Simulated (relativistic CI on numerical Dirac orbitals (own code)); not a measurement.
## Radial parameters of Ra³⁰⁺

Calculated at this level of theory: Dirac-Coulomb-Breit CI, KLI orbitals optimised for each configuration, QED by a radiative potential, unscaled Slater integrals (own radial code, finite nucleus).

Slater integrals F^k, G^k are unscaled and averaged over j, outside the closed core [Ar] 3d10; ζ comes from projecting the Hamiltonian with its Breit term on Σ l·s of the shell.

- 4s2 4p6 4d10 4f12: F^2(4f,4f) = 288240, F^4(4f,4f) = 187050, F^6(4f,4f) = 136510, ζ(4f) = 20073 cm⁻¹; <r>(4f) = 0.3601, <r^2>(4f) = 0.1497 (bohr units).
- 4s2 4p6 4d10 4f11 5s: F^2(4f,4f) = 290840, F^4(4f,4f) = 188850, F^6(4f,4f) = 137860, ζ(4f) = 20469, G^3(4f,5s) = 42002 cm⁻¹; <r>(4f) = 0.3574, <r^2>(4f) = 0.1474, <r>(5s) = 0.6433, <r^2>(5s) = 0.4611 (bohr units).
- 4s2 4p6 4d9 4f13: ζ(4d) = 113310, F^2(4d,4f) = 268510, F^4(4d,4f) = 174540, G^1(4d,4f) = 290070, G^3(4d,4f) = 194680, G^5(4d,4f) = 141410, ζ(4f) = 19933 cm⁻¹; <r>(4d) = 0.3706, <r^2>(4d) = 0.1575, <r>(4f) = 0.3605, <r^2>(4f) = 0.15 (bohr units).

Averages of the first 10 configurations, taken without configuration mixing, which lowers the lowest level and can move excited configurations by several eV; other configurations of the list can lie among them:

```tsv
Configuration	Parity	States	Average energy above the lowest level (eV)
4s2 4p6 4d10 4f12	even	91	10.7
4s2 4p6 4d10 4f11 5s	odd	728	155.7
4s2 4p6 4d9 4f13	odd	140	346.0
4s2 4p6 4d10 4f10 5s2	even	1001	312.5
4s2 4p6 4d10 4f11 5p	even	2184	257.2
4s2 4p6 4d10 4f10 5s 5p	odd	12012	410.7
4s2 4p6 4d8 4f14	even	45	684.0
4s2 4p5 4d10 4f13	even	84	671.9
4s2 4p6 4d9 4f12 5s	even	1820	489.0
4s2 4p6 4d10 4f11 5f	even	5096	505.7
```

Cost: the calculation behind this took 3.1 s of wall time on one thread (processor not recorded).
